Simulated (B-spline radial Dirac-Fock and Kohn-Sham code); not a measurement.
Electron momentum distribution of Po⁶⁶⁺: Compton profiles

System: Po⁶⁶⁺, [Ne] 3s2 3p6.

Model: the impulse approximation on Dirac-Fock orbitals of the configuration average with a finite nucleus. Program: a radial finite-basis atomic code. pz is in atomic units of momentum; subshell profiles are per electron, for a selection of subshells; open shells are spread over both j values by their weights.

```csv
pz,J total,J 2p1/2,J 3s1/2,J 3p3/2
0,0.5182,0.0146,0.0604,0.0383
0.8,0.5166,0.0146,0.0597,0.0383
1,0.5157,0.0146,0.0593,0.0383
1.2,0.5146,0.0146,0.0588,0.0383
1.4,0.5134,0.0146,0.0583,0.0383
1.6,0.5119,0.0146,0.0576,0.0383
1.8,0.5102,0.0146,0.0569,0.0383
2,0.5084,0.0146,0.0561,0.0383
2.5,0.5029,0.0146,0.0539,0.0382
3,0.4962,0.0146,0.0512,0.0380
4,0.4794,0.0146,0.0451,0.0375
5,0.4582,0.0145,0.0384,0.0364
7,0.4055,0.0145,0.0252,0.0326
10,0.3151,0.0143,0.0116,0.0233
15,0.1937,0.0133,0.00552,0.00853
20,0.1308,0.0117,0.00522,0.00280
30,0.07431,0.00757,0.00190,0.00195
40,0.04231,0.00421,0.000380,0.00128
60,0.01520,0.00117,0.000182,0.000284
100,0.003436,0.000127,7.65e-05,1.72e-05
```

J(0) = 0.5182. The 3p3/2 subshell gives the largest part, 30 %.

Mean momentum ⟨p⟩ by subshell (a.u.): 1s1/2 94.4, 2s1/2 34.1, 2p1/2 44.4, 2p3/2 37.6, 3s1/2 18.6, 3p1/2 21.9, 3p3/2 19.9.

Values without a named source are computed, but for edge energies of neutral atoms, which are taken from tables.
